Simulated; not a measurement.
C₂H₅BCl₂⁻, that is BCl2Et with one electron more. Total charge -1; doublet. Geometry r2SCAN-D4/def2-SVP, that of the neutral singlet; atoms count from 1.

Cartesian coordinates in Å:
```
B -0.298 1.116 -0.741
Cl -0.028 0.959 -2.476
Cl -1.626 2.145 -0.207
C 0.549 0.294 0.279
C -0.072 -1.107 0.459
H 0.586 0.809 1.253
H 1.585 0.189 -0.086
H 0.511 -1.708 1.173
H -1.103 -1.041 0.842
H -0.103 -1.656 -0.495
```

The highest occupied level of the charge -1 doublet lies above zero (up to 1.98 eV). By energy differences it is unbound by 0.28 eV (vertical, against the charge 0 singlet, at PBE0-D4/def2-TZVPD) and held by the finite basis.

Question: Estimate the Mulliken populations from the PBE0/def2-TZVPD orbitals of the program.

Answer: 
```csv
atom,charge (e),spin (α − β)
B1,0.17,0.65
Cl2,-0.48,0.04
Cl3,-0.47,0.04
C4,-0.05,-0.05
C5,-1.23,0.54
H6,0.13,0.01
H7,0.13,0.01
H8,0.56,-0.33
H9,0.12,0.04
H10,0.11,0.05
```
Mulliken values depend strongly on the basis. With diffuse functions, as here, like atoms can get unlike values, and bond orders can come out too low or too high.

Question: Where does the spin sit?

Answer: Summed by element: B 0.65, Cl 0.07, C 0.49, H -0.21, of 1 unpaired in all. Largest on single atoms: B1 0.65, C5 0.54, H8 -0.33.

Question: And the Mayer bond orders between heavy atoms (over 0.3)?

Answer: B1–Cl2 0.76 (1.76 Å); B1–Cl3 0.77 (1.76 Å); B1–C4 1.08 (1.56 Å); B1–C5 0.75 (2.54 Å); C4–C5 0.89 (1.54 Å).
